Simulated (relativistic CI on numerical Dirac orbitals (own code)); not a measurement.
## Line list: Forbidden lines, Rn LXXVIII

Method of calculation: Dirac-Coulomb-Breit CI, separate exchange-only KLI orbitals for each configuration, a model potential for QED, unscaled Slater integrals (own radial code, finite nucleus).

Configuration list (outside the closed core 1s2): 2s2 2p5, 2s 2p6, 2s2 2p4 3s, 2p6 3s, 2s2 2p4 3p, 2p6 3p, 2s2 2p4 3d, 2p6 3d, 2s 2p5 3s, 2s 2p5 3p, 2s 2p5 3d, 2s2 2p4 4s, 2s2 2p4 4p, 2s2 2p4 4d, 2s2 2p4 4f, 2s2 2p3 3s2. Levels of other configurations are missing.

| λ vac (Å) | Lower | Upper | Type | A (s⁻¹) | log gf |
| --- | --- | --- | --- | --- | --- |
| 0.7628 | 2s2 2p5 2P°_3/2 [1] | 2s 2p5 3d 2F°_7/2 [83] | E2 | 2.19e+13 | -1.82 |
| 0.7664 | 2s2 2p5 2P°_3/2 [1] | 2s 2p5 3d 2D°_3/2 [81] | E2 | 3.81e+13 | -1.87 |
| 0.7673 | 2s2 2p5 2P°_3/2 [1] | 2s 2p5 3d 4D°_7/2 [80] | E2 | 1.29e+13 | -2.04 |
| 0.7674 | 2s2 2p5 2P°_3/2 [1] | 2s 2p5 3d 2D°_5/2 [79] | E2 | 2.04e+13 | -1.97 |
| 0.7712 | 2s2 2p5 2P°_3/2 [1] | 2s 2p5 3d 2D°_3/2 [77] | E2 | 9.85e+12 | -2.45 |
| 0.7716 | 2s2 2p5 2P°_3/2 [1] | 2s 2p5 3d 2P°_1/2 [76] | E2 | 2.25e+13 | -2.40 |
| 0.7716 | 2s2 2p5 2P°_3/2 [1] | 2s 2p5 3d 2F°_5/2 [75] | E2 | 7.72e+12 | -2.38 |
| 0.7763 | 2s2 2p5 2P°_3/2 [1] | 2s 2p5 3d 4D°_5/2 [74] | E2 | 8.40e+12 | -2.34 |
| 0.7766 | 2s2 2p5 2P°_3/2 [1] | 2s 2p5 3d 2F°_7/2 [73] | E2 | 1.78e+13 | -1.89 |
| 0.8074 | 2s2 2p5 2P°_3/2 [1] | 2s2 2p4 3p 2P°_1/2 [48] | E2 | 1.68e+12 | -3.48 |
| 0.8110 | 2s2 2p5 2P°_3/2 [1] | 2s2 2p4 3p 2D°_5/2 [47] | E2 | 2.23e+12 | -2.88 |
| 0.8119 | 2s2 2p5 2P°_3/2 [1] | 2s2 2p4 3p 2F°_7/2 [45] | E2 | 3.22e+12 | -2.59 |
| 0.8123 | 2s2 2p5 2P°_3/2 [1] | 2s2 2p4 3p 2D°_3/2 [44] | E2 | 3.13e+12 | -2.91 |
| 0.8124 | 2s2 2p5 2P°_3/2 [1] | 2s2 2p4 3p 2P°_1/2 [43] | E2 | 1.51e+12 | -3.53 |
| 0.8127 | 2s2 2p5 2P°_3/2 [1] | 2s2 2p4 3p 4D°_5/2 [42] | E2 | 9.21e+11 | -3.26 |
| 0.9680 | 2s2 2p5 2P°_1/2 [2] | 2s2 2p4 3d 2F_5/2 [58] | M2 | 2.82e+11 | -3.62 |
| 0.9704 | 2s2 2p5 2P°_3/2 [1] | 2s2 2p4 3d 2F_7/2 [20] | M2 | 4.02e+11 | -3.34 |
| 0.9933 | 2s2 2p5 2P°_3/2 [1] | 2s2 2p4 3p 2P°_3/2 [13] | E2 | 4.16e+12 | -2.61 |
| 0.9944 | 2s2 2p5 2P°_1/2 [2] | 2s2 2p4 3p 2D°_5/2 [47] | E2 | 2.41e+12 | -2.67 |
| 0.9949 | 2s2 2p5 2P°_1/2 [2] | 2s2 2p4 3p 2P°_3/2 [46] | E2 | 1.77e+12 | -2.98 |
| 0.9963 | 2s2 2p5 2P°_1/2 [2] | 2s2 2p4 3p 2D°_3/2 [44] | E2 | 7.40e+11 | -3.36 |
| 0.9981 | 2s2 2p5 2P°_3/2 [1] | 2s2 2p4 3p 2P°_1/2 [12] | E2 | 1.19e+12 | -3.45 |
| 0.9982 | 2s2 2p5 2P°_3/2 [1] | 2s2 2p4 3p 2D°_5/2 [11] | E2 | 1.30e+12 | -2.93 |
| 0.9982 | 2s2 2p5 2P°_3/2 [1] | 2s2 2p4 3p 4D°_7/2 [10] | E2 | 1.23e+12 | -2.83 |
| 1.0590 | 2s2 2p5 2P°_1/2 [2] | 2s2 2p4 3p 2P°_3/2 [33] | E2 | 1.27e+12 | -3.07 |
| 1.0598 | 2s2 2p5 2P°_3/2 [1] | 2s2 2p4 3p 2P°_1/2 [9] | E2 | 3.21e+12 | -2.97 |
| 1.0643 | 2s2 2p5 2P°_1/2 [2] | 2s2 2p4 3p 2F°_5/2 [32] | E2 | 2.50e+12 | -2.59 |
| 1.0654 | 2s2 2p5 2P°_1/2 [2] | 2s2 2p4 3p 4D°_3/2 [31] | E2 | 1.23e+12 | -3.08 |
| 1.0667 | 2s2 2p5 2P°_3/2 [1] | 2s2 2p4 3p 2D°_5/2 [8] | E2 | 4.31e+12 | -2.36 |
| 1.0668 | 2s2 2p5 2P°_3/2 [1] | 2s2 2p4 3p 4P°_3/2 [7] | E2 | 1.25e+12 | -3.07 |

Terms are leading LS components. Brackets give the number of a level in order of energy, since labels repeat. The list gives strong lines, with weight on those to low levels, among the lowest 195 of 205 levels, so that lines to higher ones, which can be the strongest, are missing. Levels whose partners in the same complex of configurations lie outside the list can be far off, and so can their lines. Rates are taken at the computed energies, electric ones in the length gauge.

At this charge energies of transitions that change n are usually good to better than 1 %, and those within a shell (Δn = 0) to a few per cent.

LS names give the leading component of a level, which can be under half, so a name can repeat, a term be missing and a line seem to break the LS rules.

Cost: the calculation behind this needed 0.42 s (wall time) on one thread (processor not recorded).
